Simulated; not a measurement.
The numbers below are computed, except where a source is named.
Cl3+, configuration [Ne] 3s2 3p1.5 4f0.5 (fractional occupations, a model configuration).

Level of theory: Dirac Kohn-Sham, BLYP, spin-unpolarised, spherical densities, finite nucleus; open shells fill j = l - 1/2 first; Fermi nuclear charge, rms radius 3.3654 fm (a radial shooting solver on a logarithmic mesh with Libxc functionals).

Energy parts (Ry):
| part | energy |
|---|---|
| total | -916.25349 |
| kinetic | 921.29146 |
| electron-nucleus | -2136.58267 |
| Hartree | 352.72540 |
| exchange-correlation | -53.68768 |

Orbitals (lengths in bohr, moments of r in powers of bohr):
\begin{tabular}{lrrrr}
orbital & occ. & eigenvalue (Ry) & <1/r> & <r^2> \\ \hline
1s1/2 & 2 & -206.1960 & 16.68 & 0.01113 \\
2s1/2 & 2 & -22.28622 & 3.320 & 0.2334 \\
2p1/2 & 2 & -17.91527 & 3.235 & 0.2029 \\
2p3/2 & 4 & -17.78925 & 3.210 & 0.2051 \\
3s1/2 & 2 & -4.60846 & 1.013 & 2.163 \\
3p1/2 & 1.5 & -3.59312 & 0.9184 & 2.550 \\
3p3/2 & 0 & -3.57863 & 0.9143 & 2.567 \\
3d3/2 & 0 & -2.15541 & 0.7058 & 3.626 \\
3d5/2 & 0 & -2.15445 & 0.7052 & 3.630 \\
4s1/2 & 0 & -1.66527 & 0.4261 & 11.61 \\
4f5/2 & 0.5 & -0.79341 & 0.2564 & 22.52 \\
4f7/2 & 0 & -0.79338 & 0.2564 & 22.52 \\
\end{tabular}

The highest occupied level is 4f5/2 at -10.795 eV. The configuration is held as typed, so some empty levels lie below it. Summed over all electrons, <r^2> = 21.13 bohr^2, which gives a Langevin (diamagnetic) susceptibility term of -16.7 x 10^-6 cm^3/mol.

Time and hardware: the calculation behind this took 0.09 s of wall time on one thread (processor not recorded).
